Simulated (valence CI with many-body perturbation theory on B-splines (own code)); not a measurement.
# E1 transitions of Es XIX

Calculated by valence CI with perturbative core correlation (CI+MBPT): three valence electrons over a frozen Dirac-Fock core [Xe] 4f14 5d10, radial functions for each j: 7 s, 7 p, 7 d, 7 f, 4 g, 2 h, with the one-electron correlation potential Σ1 (screened to all orders), the two-electron term Σ2, the three-electron term Σ3, Breit, model QED; selected single and double excitations, second order for the rest, scaled by the run's own slope (own B-spline code, finite nucleus).

No measured spectrum was set against this ion. As an estimate, terms of the open shell hold to a few per cent of their energy, and close levels can change places; configurations with another count of f electrons can be misplaced by thousands of cm⁻¹.

Lines 101 to 150 of 535 in falling wavelength, among levels below 107.45 eV, chosen from the strongest by gf and those to the six lowest levels. Wavelengths and rates use the calculated energies, so an error of 4000 cm⁻¹ moves a line at 38.71 nm by 1.5 % and its rate by three times that or more. Electric multipoles are in the length gauge, E1 and E2 with the static RPA response of the core. Weak lines are less certain than strong ones. Lines between different terms over intervals too small for the method are left out, as are lines whose strength nearly cancels. Where a level lies close to another of its J and parity, the split of strength between their lines is uncertain. The highest levels of a list are the least certain.

Levels are named by their leading jj configuration (3d3/2^4 stands for four electrons in 3d with j = 3/2), which in mixed levels can hold well under half, so a name can repeat and another be missing. Letters in brackets count levels of one name in rising energy.

```tsv
λ vac (nm)	Upper	Lower	A (s⁻¹)	S (a.u.) with core polarisation	S without
38.71	(5f5/2 5f7/2^2) J=5/2 [c]	(5f5/2 6s 6p1/2) J=3/2	1.28e+09	2.21e-01	3.27e-01
38.69	(5f7/2 6p1/2 6p3/2) J=5/2 [a]	(5f7/2 6s 6p3/2) J=5/2 [a]	9.02e+08	1.55e-01	2.30e-01
38.68	(5f7/2^2 6p1/2) J=7/2	(5f7/2^2 6s) J=9/2	5.90e+09	1.35e+00	1.99e+00
38.67	(5f5/2^2 6p1/2) J=7/2	(5f5/2^2 6s) J=9/2	4.72e+09	1.08e+00	1.59e+00
38.64	(5f5/2 5f7/2 6p1/2) J=5/2 [a]	(5f5/2 5f7/2 6s) J=7/2 [a]	3.47e+09	5.93e-01	8.75e-01
38.52	(5f5/2 5f7/2 6p3/2) J=5/2 [c]	(5f5/2 6s 6p3/2) J=7/2 [a]	6.90e+08	1.17e-01	1.74e-01
38.49	(5f5/2 5f7/2^2) J=5/2 [c]	(5f5/2 6s 6p1/2) J=5/2 [b]	2.00e+09	3.37e-01	5.00e-01
38.48	(5f5/2 5f7/2 6p1/2) J=5/2 [b]	(5f5/2 5f7/2 6s) J=5/2 [b]	2.50e+09	4.22e-01	6.23e-01
38.48	(5f5/2 6p1/2 6p3/2) J=7/2 [a]	(5f5/2 6s 6p3/2) J=9/2	5.33e+08	1.20e-01	1.80e-01
38.45	(5f5/2 6p1/2 6p3/2) J=5/2 [a]	(5f5/2 6s 6p3/2) J=3/2 [a]	1.15e+09	1.93e-01	2.88e-01
38.41	(5f5/2 5f7/2^2) J=3/2 [b]	(5f5/2^2 6s) J=3/2	6.42e+08	7.18e-02	1.06e-01
38.36	(5f7/2^2 6p1/2) J=13/2	(5f5/2 5f7/2 6s) J=13/2	3.42e+09	1.33e+00	1.97e+00
38.34	(5f5/2 5f7/2 6p1/2) J=5/2 [b]	(5f5/2 5f7/2 6s) J=3/2 [a]	2.33e+09	3.90e-01	5.74e-01
38.33	(5f5/2 5f7/2 6p1/2) J=13/2	(5f7/2^2 6s) J=13/2	3.54e+09	1.38e+00	2.03e+00
38.32	(5f5/2 5f7/2^2) J=9/2 [d]	(5f5/2 5f7/2 6s) J=7/2 [b]	5.15e+08	1.43e-01	2.10e-01
38.29	(5f7/2^2 6p1/2) J=5/2	(5f7/2^2 6s) J=5/2	2.46e+09	4.09e-01	6.03e-01
38.29	(5f5/2 5f7/2^2) J=11/2 [b]	(5f5/2^2 6s) J=9/2	3.93e+07	1.31e-02	1.91e-02
38.20	(6p1/2^2 6p3/2) J=3/2	(6s 6p1/2 6p3/2) J=1/2	1.50e+09	1.65e-01	2.60e-01
38.19	(6p1/2^2 6p3/2) J=3/2	(6s 6p1/2 6p3/2) J=3/2 [b]	2.66e+09	2.93e-01	4.48e-01
38.17	(5f7/2^2 6s) J=3/2	(5f5/2 6s^2) J=5/2	1.03e+08	1.13e-02	1.69e-02
38.15	(5f5/2 5f7/2 6p1/2) J=7/2 [b]	(5f5/2 5f7/2 6s) J=9/2 [a]	9.52e+08	2.09e-01	3.09e-01
38.11	(5f5/2 5f7/2^2) J=9/2 [c]	(5f5/2^2 6s) J=9/2	6.30e+07	1.72e-02	2.55e-02
38.07	(5f5/2 5f7/2 6p1/2) J=7/2 [c]	(5f5/2 5f7/2 6s) J=5/2 [a]	7.86e+08	1.71e-01	2.52e-01
38.07	(5f5/2 5f7/2 6p1/2) J=7/2 [c]	(5f5/2 5f7/2 6s) J=7/2 [b]	9.41e+08	2.05e-01	3.02e-01
38.04	(5f5/2 5f7/2^2) J=9/2 [d]	(5f5/2 5f7/2 6s) J=9/2 [b]	5.25e+08	1.43e-01	2.10e-01
38.02	(5f5/2 6p1/2 6p3/2) J=3/2 [a]	(5f5/2 6s 6p3/2) J=1/2	1.47e+09	1.59e-01	2.37e-01
38.01	(5f5/2 5f7/2 6p1/2) J=9/2 [b]	(5f5/2 5f7/2 6s) J=7/2 [a]	9.72e+08	2.63e-01	3.88e-01
38.00	(5f7/2^2 6p1/2) J=1/2	(5f7/2^2 6s) J=1/2	7.24e+09	3.92e-01	5.78e-01
37.98	(5f5/2 5f7/2 6p1/2) J=9/2 [b]	(5f5/2 5f7/2 6s) J=9/2 [a]	4.86e+08	1.31e-01	1.94e-01
37.92	(6s 6p1/2^2) J=1/2	(6s^2 6p1/2) J=1/2	5.30e+09	2.85e-01	4.28e-01
37.91	(5f7/2^2 6p3/2) J=7/2 [a]	(5f5/2 6s 6p3/2) J=5/2 [a]	5.58e+08	1.20e-01	1.79e-01
37.89	(5f7/2 6p1/2 6p3/2) J=7/2 [b]	(5f7/2 6s 6p3/2) J=5/2 [a]	1.01e+09	2.17e-01	3.21e-01
37.86	(5f7/2^2 6p1/2) J=11/2	(5f7/2^2 6s) J=13/2	5.36e+09	1.72e+00	2.54e+00
37.82	(5f5/2 5f7/2^2) J=7/2 [b]	(5f5/2^2 6s) J=9/2	1.14e+08	2.44e-02	3.60e-02
37.79	(5f7/2^2 6p1/2) J=3/2	(5f5/2 6s 6p1/2) J=5/2 [b]	2.80e+09	2.99e-01	4.41e-01
37.79	(5f5/2 5f7/2 6p1/2) J=7/2 [c]	(5f5/2 5f7/2 6s) J=9/2 [b]	6.06e+08	1.29e-01	1.91e-01
37.77	(5f5/2 5f7/2^2) J=5/2 [c]	(5f5/2 6s 6p1/2) J=7/2	1.89e+09	3.02e-01	4.50e-01
37.74	(5f5/2^2 6p1/2) J=7/2	(5f5/2^2 6s) J=7/2	2.56e+09	5.43e-01	8.01e-01
37.72	(5f5/2 5f7/2 6p1/2) J=3/2 [b]	(5f5/2 5f7/2 6s) J=3/2 [b]	3.13e+09	3.32e-01	4.89e-01
37.72	(5f5/2^2 6p1/2) J=3/2	(5f5/2^2 6s) J=5/2	3.07e+09	3.26e-01	4.80e-01
37.69	(5f7/2^2 6p1/2) J=9/2	(5f7/2^2 6s) J=9/2	3.22e+09	8.51e-01	1.25e+00
37.69	(5f7/2^2 6p3/2) J=7/2 [a]	(5f5/2 6s 6p3/2) J=7/2 [a]	1.09e+09	2.31e-01	3.44e-01
37.67	(5f5/2 6p1/2 6p3/2) J=5/2 [a]	(5f5/2 6s 6p3/2) J=5/2 [a]	2.93e+09	4.64e-01	6.90e-01
37.67	(5f7/2 6p1/2 6p3/2) J=5/2 [b]	(5f5/2 6s 6p3/2) J=3/2 [b]	9.14e+08	1.45e-01	2.17e-01
37.65	(5f7/2 6p1/2 6p3/2) J=9/2 [a]	(5f7/2 6s 6p3/2) J=9/2 [a]	1.05e+09	2.76e-01	4.10e-01
37.57	(5f7/2^2 6p3/2) J=7/2 [b]	(5f5/2 6s 6p3/2) J=9/2	6.90e+08	1.44e-01	2.15e-01
37.46	(5f5/2 5f7/2 6p1/2) J=9/2 [b]	(5f5/2 5f7/2 6s) J=11/2 [a]	1.26e+09	3.28e-01	4.85e-01
37.46	(5f5/2 6p1/2 6p3/2) J=5/2 [a]	(5f5/2 6s 6p3/2) J=7/2 [a]	2.38e+09	3.70e-01	5.54e-01
37.40	(5f5/2 6p1/2 6p3/2) J=7/2 [a]	(5f5/2 6s 6p3/2) J=5/2 [a]	1.11e+09	2.29e-01	3.42e-01
37.38	(5f7/2 6p1/2 6p3/2) J=7/2 [a]	(5f7/2 6s 6p3/2) J=9/2 [a]	4.47e+09	9.23e-01	1.38e+00
```

Timing: the run behind this took 2.2 min of wall time on one thread of Intel Xeon at 2.3 GHz. The host was shared with other jobs.
